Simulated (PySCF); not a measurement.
H₄OSSi, SMILES [SiH2](S)O. Heavy atoms are numbered as in [SiH2:1]([OH:2])[SH:3]. Hydrogens are named by the atom that carries them.

The structure is a stationary point at ωB97X-D3(BJ)/def2-TZVP. One conformer was computed; it need not be the lowest.

Computed with HF/def2-TZVPD in PySCF.

Mulliken values depend strongly on the basis, most of all with diffuse functions as here. ESP charges are fitted to the potential on shells at 1.4 to 2.0 van der Waals radii. Atomic charges (e), one atom of each kind:

| atom | Mulliken | ESP fit | meta-Löwdin | IAO |
|---|---|---|---|---|
| Si1 (SiH2) | 0.64 | 0.48 | … | 1.13 |
| O2 (OH) | -0.56 | -0.63 | -0.81 | -0.86 |
| S3 (SH) | -0.51 | -0.36 | … | -0.34 |
| H on Si1 | -0.06 | -0.06 | -0.15 | -0.19 |
| H on O2 | 0.33 | 0.41 | … | 0.38 |
| H on S3 | 0.24 | 0.20 | 0.08 | 0.08 |

**Question.** Some entries are withheld; supply them. (The exact figures need the calculation; the answer reports its results.)

**Answer.** 
- Si1 (SiH2), meta-Löwdin: 1.00
- S3 (SH), meta-Löwdin: -0.32
- H on O2, meta-Löwdin: 0.36
